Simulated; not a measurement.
Species: Lr39+. Configuration: [Kr] 4d10 4f13 5s2 5p3 (not the ground configuration).

Calculated with a radial shooting solver on a logarithmic mesh with Libxc functionals: Dirac Kohn-Sham, BLYP, spin-unpolarised, spherical densities, finite nucleus; open shells fill j = l - 1/2 first; Fermi nuclear charge, rms radius 5.95 fm (estimated from 0.836 A^(1/3) + 0.57 fm).

Energy parts (eV):
part                       energy
total                 -1005464.95
kinetic                1329988.36
electron-nucleus      -2594699.87
Hartree                 273902.86
exchange-correlation    -14656.30

Orbitals (lengths in bohr, moments of r in powers of bohr; r(max) is where P^2 peaks; r(90%) holds 90 % of the orbital's charge):
| orbital | occ. | eigenvalue (eV) | r(90%) | <1/r> | r(max) |
|---|---|---|---|---|---|
| 1s1/2 | 2 | -154655.4 | 0.0215 | 152.6 | 0.006496 |
| 2s1/2 | 2 | -31327.90 | 0.0752 | 39.73 | 0.04045 |
| 2p1/2 | 2 | -30434.03 | 0.0643 | 39.88 | 0.02771 |
| 2p3/2 | 4 | -23599.59 | 0.0801 | 26.02 | 0.03819 |
| 3s1/2 | 2 | -9179.489 | 0.183 | 14.24 | 0.1150 |
| 3p1/2 | 2 | -8758.334 | 0.175 | 14.19 | 0.1055 |
| 3p3/2 | 4 | -7130.904 | 0.203 | 10.50 | 0.1259 |
| 3d3/2 | 4 | -6471.879 | 0.181 | 10.41 | 0.09587 |
| 3d5/2 | 6 | -6166.107 | 0.188 | 9.762 | 0.1011 |
| 4s1/2 | 2 | -3419.618 | 0.376 | 6.184 | 0.2533 |
| 4p1/2 | 2 | -3220.658 | 0.375 | 6.091 | 0.2479 |
| 4p3/2 | 4 | -2758.469 | 0.426 | 4.834 | 0.2852 |
| 4d3/2 | 4 | -2446.373 | 0.423 | 4.677 | 0.2707 |
| 4d5/2 | 6 | -2364.067 | 0.437 | 4.452 | 0.2807 |
| 4f5/2 | 6 | -1957.574 | 0.418 | 4.245 | 0.2305 |
| 4f7/2 | 7 | -1933.460 | 0.424 | 4.162 | 0.2347 |
| 5s1/2 | 2 | -1676.171 | 0.690 | 3.083 | 0.4927 |
| 5p1/2 | 2 | -1586.079 | 0.701 | 3.007 | 0.4970 |
| 5p3/2 | 1 | -1428.700 | 0.774 | 2.553 | 0.5560 |

The highest occupied level is 5p3/2 at -1428.7 eV. Summed over all electrons, <r^2> = 4.640 bohr^2, which gives a Langevin (diamagnetic) susceptibility term of -3.67 x 10^-6 cm^3/mol. The density falls to 0.001 e/bohr^3 at r = 1.19 bohr.

Run time: the calculation behind this needed 0.12 s of wall time on one thread (processor not recorded).
